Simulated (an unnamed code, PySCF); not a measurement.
CF, charge +1, singlet, at a GFN2-xTB geometry (a state made from the parent by changing its charge). Base run: CASSCF(6,5)/6-31G (PySCF).

The PySCF input:
```python
from pyscf import gto, scf, mcscf
import numpy

mol = gto.M(
    atom='''
C    -0.00000000   -0.00000000   -0.68022344
F     0.00000000    0.00000000    0.45348229
''',
    basis='6-31g',
    charge=1,
    verbose=4,
)

mf = scf.RHF(mol)
mf.kernel()
mc = mcscf.CASSCF(mf, 5, 6)
mc.fix_spin_(ss=0.0)
mc.kernel()
occ = numpy.linalg.eigvalsh(mc.fcisolver.make_rdm1(mc.ci, mc.ncas, mc.nelecas))[::-1]
ss = mc.fcisolver.spin_square(mc.ci, mc.ncas, mc.nelecas)[0]
print('natural occupations', occ.round(4), ' <S^2>', round(ss, 4))
```

Programs used: unnamed code, PySCF; a row that names a program was run with it.

Variants of this job, named by their change:

```
change                                                ΔE vs base (mEh)       natural occupations  <S^2> of the state        outcome
----------------------------------------------------  ----------------  ------------------------  ------------------  -------------
base                                                             0.000  1.98 1.97 1.97 0.04 0.04                0.00      converged
active space = 8 electrons, 7 orbitals                               …                         …                0.00      converged
orbitals = fixed (CASCI); correction = SC-NEVPT2                -132.1  1.98 1.98 1.94 0.05 0.05                0.00      converged
active space = 4 electrons, 5 orbitals                          21.908  1.98 1.93 0.04 0.04 0.01                0.00      converged
conv_tol = 1e-5                                                  0.004  1.97 1.97 1.97 0.05 0.05                0.00      converged
start = MP2 natural orbitals                                         -                         -                   -  not converged
code = unnamed                                                    0.007                         -                   -      converged
solver = newton                                                  0.000  1.98 1.97 1.97 0.04 0.04                0.00      converged
active space = 6 electrons, 4 orbitals                               …                         …                0.00      converged
code = unnamed; correction = SC-NEVPT2, all electrons            -129.6                         -                   -      converged
state_average = 2 states                                             …                         -                   -      converged
```

Q: What belongs in the gaps?

A: 
- active space = 8 electrons, 7 orbitals, ΔE vs base (mEh): -57.448
- active space = 8 electrons, 7 orbitals, natural occupations: 1.99 1.98 1.97 1.97 0.04 0.04 0.02
- active space = 6 electrons, 4 orbitals, ΔE vs base (mEh): 46.366
- active space = 6 electrons, 4 orbitals, natural occupations: 2.00 1.99 1.96 0.05
- state_average = 2 states, ΔE vs base (mEh): 12.593

Active orbitals are taken around the Fermi level unless the row says otherwise; CASSCF can end in different local minima, and two programs can end on different orbitals. State-averaged rows give the lowest state.
